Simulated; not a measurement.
The gadolinium ion Gd3+, configuration [Xe] 4f6 5f1 (not the ground configuration).

Method: Dirac Kohn-Sham, LDA (Slater exchange, Perdew-Wang correlation), spin-unpolarised, spherical densities, finite nucleus; open shells are shared between the two j in proportion to 2j + 1; Fermi nuclear charge, rms radius 5.1569 fm; computed with a radial shooting solver on a logarithmic mesh with Libxc functionals.

Energy parts (eV):
total: -306648.93
kinetic: 334271.36
electron-nucleus: -751139.50
Hartree: 116770.54
exchange-correlation: -6551.33

Orbitals (lengths in bohr, moments of r in powers of bohr; <r^-3> diverges for s and p1/2):
| orbital | occ. | eigenvalue (eV) | <r^-3> | small-component weight |
|---|---|---|---|---|
| 1s1/2 | 2 | -50033.88 | - | 5.68e-02 |
| 2s1/2 | 2 | -8291.653 | - | 1.25e-02 |
| 2p1/2 | 2 | -7879.036 | - | 1.26e-02 |
| 2p3/2 | 4 | -7184.089 | 9895 | 1.17e-02 |
| 3s1/2 | 2 | -1869.159 | - | 3.97e-03 |
| 3p1/2 | 2 | -1689.774 | - | 3.91e-03 |
| 3p3/2 | 4 | -1547.300 | 2096 | 3.65e-03 |
| 3d3/2 | 4 | -1236.062 | 352.3 | 3.54e-03 |
| 3d5/2 | 6 | -1204.996 | 313.2 | 3.46e-03 |
| 4s1/2 | 2 | -407.3198 | - | 1.27e-03 |
| 4p1/2 | 2 | -337.4019 | - | 1.20e-03 |
| 4p3/2 | 4 | -305.3330 | 472.6 | 1.11e-03 |
| 4d3/2 | 4 | -189.7471 | 67.77 | 9.43e-04 |
| 4d5/2 | 6 | -183.9163 | 59.43 | 9.19e-04 |
| 4f5/2 | 2.57143 | -46.9981 | 8.964 | 5.76e-04 |
| 4f7/2 | 3.42857 | -46.1721 | 8.670 | 5.67e-04 |
| 5s1/2 | 2 | -83.9737 | - | 2.94e-04 |
| 5p1/2 | 2 | -63.6500 | - | 2.43e-04 |
| 5p3/2 | 4 | -58.6330 | 73.54 | 2.21e-04 |
| 5f5/2 | 0.428571 | -11.9762 | 0.2884 | 3.15e-05 |
| 5f7/2 | 0.571429 | -11.9505 | 0.2859 | 3.15e-05 |

The highest occupied level is 5f7/2 at -11.950 eV. The electron density at the nucleus is 6.26e+05 e/bohr^3. The density falls to 0.001 e/bohr^3 at r = 4.44 bohr. Summed over all electrons, <r^2> = 51.34 bohr^2, which gives a Langevin (diamagnetic) susceptibility term of -40.7 x 10^-6 cm^3/mol.

The run behind this took 0.16 s on one thread (processor not recorded).
